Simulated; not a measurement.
Born–Oppenheimer molecular dynamics of H₅NS₂Si₂ (10 atoms, charge 0, multiplicity 1). It starts from a relaxed structure.

Computed with UHF/STO-3G.

- ensemble: NVT, Nosé–Hoover chain
- time step: 2.5 fs
- steps asked: 40
- set temperature: 500 K
- thermostat: time constant 100 fs, chain length 5
- seed: 964253

First frame:

```xyz
10
Properties=species:S:1:pos:R:3
S -0.779 2.114 1.651
S -0.013 0.393 2.517
Si -0.183 -1.021 0.935
N 0.898 -0.600 -0.342
Si 0.756 -0.922 -2.041
H -2.030 1.972 2.093
H -1.494 -0.941 0.362
H 1.855 -0.427 -0.038
H 1.654 -0.034 -2.712
H -0.581 -0.586 -2.423
```

**Question.** What does the run give?

**Answer.** All steps were run.

| Quantity | Value |
| --- | --- |
| steps done | 40 |
| time covered | 100 fs |
| mean temperature over the second half | 273 K |
| spread of the potential energy over the second half | 4.6 meV per atom |
| mean potential energy of the second half above the start | 35.5 meV per atom |

The conserved energy wandered by up to 9.3 meV per atom (net 5.8 meV per atom), which is poor conservation. The mean temperature of the second half is 45 % below the set value. A step of 2.5 fs is long for free X–H stretches (periods near 10 fs) and can bias their spread and the temperature. A run of 0.1 ps of so small a system gives no equilibrium averages. Limits of this set-up: minimal basis.

**Question.** What happens to the structure?

**Answer.** The same pairs are bonded in the first frame and the last. Pairs count as bonded within 1.25 times the sum of covalent radii (0.12 Å more for H–H). Another seed would give other details.

**Question.** How do temperature and energy run in time?

**Answer.** 
| time (fs) | T (K) | potential energy less start (eV) | conserved less start (meV/atom) |
| --- | --- | --- | --- |
| 0 | 500 | 0.000 | 0.00 |
| 2.5 | 394 | 0.162 | 5.28 |
| 5 | 351 | 0.194 | 3.94 |
| 7.5 | 270 | 0.294 | 5.61 |
| 10 | 308 | 0.214 | 1.42 |
| 12.5 | 306 | 0.236 | 3.46 |
| 15 | 291 | 0.271 | 5.32 |
| 17.5 | 313 | 0.225 | 2.87 |
| 20 | 279 | 0.278 | 4.57 |
| 22.5 | 280 | 0.250 | 1.83 |
| 25 | 215 | 0.360 | 5.92 |
| 27.5 | 271 | 0.285 | 4.07 |
| 30 | 256 | 0.326 | 6.44 |
| 32.5 | 276 | 0.247 | 0.50 |
| 35 | 163 | 0.410 | 4.90 |
| 37.5 | 165 | 0.403 | 4.28 |
| 40 | 157 | 0.437 | 6.74 |
| 42.5 | 203 | 0.349 | 2.53 |
| 45 | 182 | 0.379 | 3.10 |
| 47.5 | 155 | 0.420 | 4.24 |
| 50 | 193 | 0.374 | 3.38 |
| 52.5 | 178 | 0.441 | 8.19 |
| 55 | 242 | 0.325 | 2.93 |
| 57.5 | 212 | 0.378 | 4.80 |
| 60 | 288 | 0.283 | 2.77 |
| 62.5 | 273 | 0.353 | 7.76 |
| 65 | 298 | 0.292 | 3.74 |
| 67.5 | 249 | 0.363 | 5.20 |
| 70 | 287 | 0.308 | 3.12 |
| 72.5 | 273 | 0.352 | 5.57 |
| 75 | 270 | 0.346 | 4.11 |
| 77.5 | 226 | 0.400 | 4.42 |
| 80 | 206 | 0.424 | 4.36 |
| 82.5 | 275 | 0.345 | 3.04 |
| 85 | 272 | 0.417 | 9.32 |
| 87.5 | 339 | 0.297 | 3.55 |
| 90 | 305 | 0.357 | 5.27 |
| 92.5 | 379 | 0.269 | 3.36 |
| 95 | 336 | 0.372 | 8.39 |
| 97.5 | 335 | 0.346 | 4.92 |
| 100 | 289 | 0.409 | 5.79 |

Run time: 55 s on 1 thread of Arm Neoverse V2, with other jobs on the host, peak memory 0.13 GiB.
